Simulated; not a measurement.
Program: an electronic-structure code.

Input file:

```yaml
crystal:
  periodic: [false, false, false]
  atoms:
    - { symbol: Ti, position_ang: [-0.010829, -0.070239, 0.169885] }
    - { symbol: Cl, position_ang: [-0.031759, 0.384927, 2.344227] }
    - { symbol: F, position_ang: [1.457352, 0.227336, -0.711087] }
    - { symbol: F, position_ang: [-1.049862, 1.166316, -0.454342] }
    - { symbol: O, position_ang: [-0.93136, -1.500394, -0.33501] }
    - { symbol: H, position_ang: [-1.775399, -1.454153, -0.80224] }
    - { symbol: S, position_ang: [1.673907, -2.333876, 1.078595] }
    - { symbol: H, position_ang: [0.601901, -3.153681, 1.056423] }
    - { symbol: H, position_ang: [1.539648, -2.080237, 2.397448] }
basis:
  gaussian: { orbitals: def2-SVP }
hamiltonian:
  xc: pbe0
  dispersion: d4
neb:
  order_check: false
  images: 0
  f_tol: 0.05
  max_iterations: 8
  final_atoms:
    - { symbol: Ti, position_ang: [0.44044174, -0.37298494, -0.51183914] }
    - { symbol: Cl, position_ang: [-1.19543107, -1.42979245, 2.92744508] }
    - { symbol: F, position_ang: [0.90667641, -0.77570664, -2.13240544] }
    - { symbol: F, position_ang: [0.47468612, 1.32216318, -0.16626024] }
    - { symbol: O, position_ang: [-1.11718831, -1.06896394, -0.17742594] }
    - { symbol: H, position_ang: [-1.57070991, -1.17470048, 0.68081703] }
    - { symbol: S, position_ang: [1.87441119, -1.32354859, 1.05647425] }
    - { symbol: H, position_ang: [1.61898903, -2.56903432, 0.58453223] }
    - { symbol: H, position_ang: [0.0417238, -1.42143283, 2.48256117] }
  initial_path:
    images:
      - { positions_ang: [[-0.010829, -0.070239, 0.169885], [-0.031759, 0.384927, 2.344227], [1.457352, 0.227336, -0.711087], [-1.049862, 1.166316, -0.454342], [-0.93136, -1.500394, -0.33501], [-1.775399, -1.454153, -0.80224], [1.673907, -2.333876, 1.078595], [0.601901, -3.153681, 1.056423], [1.539648, -2.080237, 2.397448]] }
      - { positions_ang: [[-0.00845922, -0.05054801, 0.13156131], [-0.00984786, 0.28168804, 2.44210582], [1.52077904, 0.17053012, -0.6906046], [-1.00265982, 1.25426265, -0.47940913], [-0.93211335, -1.51046259, -0.40730648], [-1.67587641, -1.59369237, -0.56382301], [1.60647902, -2.28942747, 1.0113391], [0.60280604, -3.19028505, 0.96575901], [1.37249155, -1.88606632, 2.33427698]] }
      - { positions_ang: [[-0.00608943, -0.03085701, 0.09323761], [0.01206328, 0.17844908, 2.53998464], [1.58420607, 0.11372424, -0.67012221], [-0.95545763, 1.3422093, -0.50447626], [-0.9328667, -1.52053118, -0.47960295], [-1.57635382, -1.73323175, -0.32540601], [1.53905105, -2.24497894, 0.9440832], [0.60371108, -3.2268891, 0.87509502], [1.20533511, -1.69189565, 2.27110596]] }
      - { positions_ang: [[-0.00371965, -0.01116602, 0.05491392], [0.03397442, 0.07521012, 2.63786346], [1.64763311, 0.05691836, -0.64963981], [-0.90825545, 1.43015596, -0.52954339], [-0.93362005, -1.53059976, -0.55189943], [-1.47683124, -1.87277112, -0.08698902], [1.47162307, -2.20053041, 0.8768273], [0.60461613, -3.26349315, 0.78443102], [1.03817866, -1.49772497, 2.20793495]] }
      - { positions_ang: [[-0.00134987, 0.00852497, 0.01659023], [0.05588556, -0.02802885, 2.73574229], [1.71106015, 0.00011248, -0.62915741], [-0.86105326, 1.51810261, -0.55461052], [-0.93437341, -1.54066835, -0.62419591], [-1.37730865, -2.01231049, 0.15142797], [1.40419509, -2.15608188, 0.8095714], [0.60552117, -3.3000972, 0.69376703], [0.87102221, -1.30355429, 2.14476393]] }
      - { positions_ang: [[0.10909803, -0.08685251, -0.11551712], [-0.2569436, -0.37846975, 2.78366798], [1.50996421, -0.1938423, -1.00496942], [-0.52711842, 1.46911775, -0.45752295], [-0.98007713, -1.42274225, -0.51250341], [-1.42565896, -1.80290799, 0.28377524], [1.52174912, -1.94794856, 0.87129711], [0.85888813, -3.11733148, 0.66645833], [0.66369761, -1.33302393, 2.22921324]] }
      - { positions_ang: [[0.21954594, -0.18222998, -0.24762446], [-0.56977276, -0.72891065, 2.83159368], [1.30886828, -0.38779708, -1.38078143], [-0.19318357, 1.42013289, -0.36043538], [-1.02578086, -1.30481615, -0.40081092], [-1.47400928, -1.59350549, 0.4161225], [1.63930314, -1.73981523, 0.93302282], [1.1122551, -2.93456576, 0.63914963], [0.45637301, -1.36249356, 2.31366255]] }
      - { positions_ang: [[0.32999384, -0.27760746, -0.3797318], [-0.88260191, -1.07935155, 2.87951938], [1.10777234, -0.58175186, -1.75659343], [0.14075127, 1.37114804, -0.26334781], [-1.07148458, -1.18689004, -0.28911843], [-1.52235959, -1.38410298, 0.54846977], [1.75685716, -1.53168191, 0.99474853], [1.36562207, -2.75180004, 0.61184093], [0.2490484, -1.3919632, 2.39811186]] }
      - { positions_ang: [[0.44044174, -0.37298494, -0.51183914], [-1.19543107, -1.42979245, 2.92744508], [0.90667641, -0.77570664, -2.13240544], [0.47468612, 1.32216318, -0.16626024], [-1.11718831, -1.06896394, -0.17742594], [-1.57070991, -1.17470048, 0.68081703], [1.87441119, -1.32354859, 1.05647425], [1.61898903, -2.56903432, 0.58453223], [0.0417238, -1.42143283, 2.48256117]] }
```

Command:

```bash
$ dft run input.yaml --threads 4 --pin off --max-ram 5120MiB --backend cpu --events-out ev --progress --plain --runs-dir out
```

Q: What happens when this is run?

A: The input was rejected before any iteration.

```
Error: 2 input errors — fix all and re-run
  1. invalid value for `neb.images`: must be ≥ 1; got 0
  2. invalid value for `neb.initial_path`: its number of entries is 9 where neb.images is 0 — a listed band holds both endpoints and every movable image in path order, neb.images + 2 = 2 entries, and is never re-spaced: set neb.images to 7, or list 2 entries
```

The PBE0-D4/def2-SVP path search behind this (9 atoms in its input) lasted 0.02 s of wall time on 4 threads of Arm Neoverse V2. The host was shared, so the time is rough. The program was a development build.
